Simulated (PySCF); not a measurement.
What builds the third ionisation energy along the halogens

Calculated with PySCF 2.14 from differences of total energies of unrestricted determinants, without spin-orbit coupling. Each column adds one step, in eV (sums use unrounded values): valence MP2, valence CCSD, valence triples, then the next inner shell at CCSD(T) (F 1s, Cl 2s 2p, I 4s 4p 4d, At 5s 5p 5d). References (NIST) marked * lie between the lowest fine-structure levels; the others compare directly ((s) semi-empirical, (t) theoretical).

```tsv
element	UHF	+ MP2	+ CCSD	+ (T)	+ inner shell	sum	reference
F [He] 2s2 2p3 → [He] 2s2 2p2 (x2c-TZVPPall with one added diffuse shell each of s, p, d type, spin-free X2C)	62.247	0.569	-0.219	0.001	0.019	62.616	62.708 (s) *
Cl [Ne] 3s2 3p3 → [Ne] 3s2 3p2 (x2c-TZVPPall with one added diffuse shell each of s, p, d type, spin-free X2C)	38.950	0.649	-0.069	0.034	0.008	39.572	39.8 ± 0.11 (s) *
I [Kr] 4d10 5s2 5p3 → [Kr] 4d10 5s2 5p2 (x2c-TZVPPall with one added diffuse shell each of s, p, d, f type, spin-free X2C)	29.839	0.396	-0.014	0.020	0.124	30.366	29.57 ± 0.025 *
At [Xe] 4f14 5d10 6s2 6p3 → [Xe] 4f14 5d10 6s2 6p2 (x2c-TZVPPall with one added diffuse shell each of s, p, d, f type, spin-free X2C)	28.267	0.356	0.010	0.017	0.106	28.755	26.58 ± 0.05 (s) *
```

What remains against the references is mostly basis incompleteness and, for starred values, spin-orbit coupling.

These are valence bases, so the inner-shell step is incomplete.
